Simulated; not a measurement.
Consider the redistribution: `[F][Ge]([F])([F])[SH]` + `C[O][Mg][Cl]` → `[F][Ge]([F])([F])[Cl]` + `C[O][Mg][SH]`.

Isolated molecules relaxed with PBE0-D4/def2-TZVP; ΔE leaves out vibrations. CBS: MP2 limit from def2 TZ/QZ plus the TZ coupled-cluster correction, frozen cores. DFT in def2-TZVPP. B3LYP here is the variant with VWN-RPA as its local correlation; programs differ in this. For Ge, Mg outer-core shells are correlated without core-valence functions, which leaves a few kJ/mol of doubt a bond. Scalar relativity is left out up to krypton. One conformer a species, not always the lowest.

| level | ΔE (eV) |
| --- | --- |
| B3LYP-D4 | 0.59 |
| r2SCAN0 | 0.57 |

(1) What does CCSD(T)/CBS give? (Best estimate.)

Largest T1 diagnostic among the species: 0.012.

## Answers

(1) The program gave: +0.57 eV. The listed levels differ from it by 0.02, 0.00 eV.

Leaving LDA and LC-ωPBE aside and taking each functional with its dispersion term where it has one, the values, not all of them listed here, spread over 0.05 eV, from B97M-V to BHLYP-D4.

CCSD(T)/CBS has its own doubt, a few kJ/mol and more with outer-core shells, so smaller differences from it don't rank the levels.

Wall-clock times of runs on species here (5 to 8 atoms): LC-wPBE/def2-TZVPP single point, 0.8 s on 4 threads; PBE0-D4/def2-TZVP vibrational analysis (4 runs), 26 to 60 s each on 2 to 4 threads. They ran on Arm Neoverse V2 or Intel Xeon 6975P-C (where recorded). Some hosts were shared, and the program was a development build.
